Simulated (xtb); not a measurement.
Input for xtb:
```
$ xtb coord --gfn 1 --uhf 1 --json

# file coord
$coord
      3.9096209878       0.5153585687      -0.3098525534  c
      1.3715972174       0.4988674768      -0.0920243332  n
     -0.1383233981       2.7796644483      -0.1613372009  c
     -2.8234903908       1.8235993352      -0.6536444368  c
     -2.8010620440      -0.8197979827       0.5004314898  c
     -0.0584293680      -1.6363453342       0.3022711234  c
      0.7958399026      -3.7633426931       0.4768863337  o
      4.8774064469      -1.2556869538      -0.1868743173  h
      4.8704863265       2.2671834790      -0.6163192089  h
      0.5468728321       4.0578912617      -1.6295255771  h
     -0.0113415693       3.7517043234       1.6653302936  h
     -4.2463260392       3.0532624170       0.1777872290  h
     -3.1666344005       1.7050442676      -2.6824124901  h
     -3.3334749563      -0.7849352947       2.4956804314  h
     -4.0347834072      -2.1546689587      -0.4617975887  h
$end
```

Q: What does this run give for the dipole moment, partial charges in atom order, total energy?

A: 
```json
{
 "dipole_moment": "5.57 D",
 "partial_charges_in_atom_order": "C1 -0.01, N2 -0.18, C3 0.07, C4 -0.06, C5 -0.09, C6 0.44, O7 -0.54, H8 0.06, H9 0.03, H10 0.04, H11 0.04, H12 0.04, H13 0.04, H14 0.05, H15 0.06",
 "total_energy": "-22.7262 Eh"
}
```
